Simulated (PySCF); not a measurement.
Field gradients at the hydrogen positions

B(THF)H3, C4H11BO.
Geometry (PBE0-D3(BJ)/def2-SVP, Å), atoms numbered from 1 in this order:
```xyz
17
C4H11BO angstrom
B      0.4771    0.5009   -2.1073
O      0.3178    0.4875   -0.4987
C      1.0507   -0.5081    0.2331
C      0.3844   -0.5084    1.5911
C     -1.0827   -0.3113    1.2151
C     -1.0114    0.6564    0.0435
H      2.1061   -0.2085    0.2236
H      0.9440   -1.4729   -0.2909
H      0.5698   -1.4373    2.1480
H      0.7512    0.3335    2.1994
H     -1.5204   -1.2686    0.8923
H     -1.6969    0.0779    2.0388
H     -1.7309    0.4433   -0.7582
H     -1.1032    1.7110    0.3416
H      1.6853    0.4782   -2.2822
H     -0.0632    1.5410   -2.4493
H     -0.1065   -0.5149   -2.4796
```

Level: PBE0/pcSseg-1 (PySCF, non-relativistic); Q(2H) = 0.00286 b; rigid geometry, the same for H and D, with no vibrational averaging.

Question: Rank these positions by the coupling χzz of a deuteron there, largest first.
A. H10 (hydrogen on carbon)
B. H17 (hydrogen on boron)
C. H8 (hydrogen on carbon)
D. H15 (hydrogen on boron)
E. H12 (hydrogen on carbon)

Answer: E (196 kHz), A (191 kHz), C (183 kHz), D (131 kHz), B (127 kHz).

Give the electric field gradient Vzz (the principal value of largest size), its asymmetry and the 2H coupling at each hydrogen.

| atom | bonded to | bond length (Å) | Vzz (au) | η | χzz (kHz) |
| --- | --- | --- | --- | --- | --- |
| H7 | C3 | 1.097 | 0.2849 | 0.07 | 191 |
| H8 | C3 | 1.103 | 0.2716 | 0.06 | 183 |
| H9 | C4 | 1.099 | 0.2920 | 0.01 | 196 |
| H10 | C4 | 1.102 | 0.2841 | 0.01 | 191 |
| H11 | C5 | 1.101 | 0.2842 | 0.01 | 191 |
| H12 | C5 | 1.099 | 0.2919 | 0.01 | 196 |
| H13 | C6 | 1.098 | 0.2790 | 0.07 | 187 |
| H14 | C6 | 1.100 | 0.2804 | 0.07 | 188 |
| H15 | B1 | 1.221 | 0.1953 | 0.14 | 131 |
| H16 | B1 | 1.221 | 0.1955 | 0.13 | 131 |
| H17 | B1 | 1.229 | 0.1888 | 0.14 | 127 |

Average by the element that carries the hydrogen.

on C: 191 kHz over 8 positions, mean bond length 1.100 Å; on B: 130 kHz over 3 positions, mean bond length 1.224 Å.

The structure is a single PBE0-D3(BJ)/def2-SVP conformer in the gas phase; no vibrational or solvent corrections. The basis is small and wasn't made for field gradients, so the couplings can be 20 % off.

These values come from a run that also computed NMR shieldings. Time: 52 s of wall time (with the writing of density and orbital grids); peak memory 0.84 GiB. Hardware: one thread, AMD EPYC (x86_64), shared host.
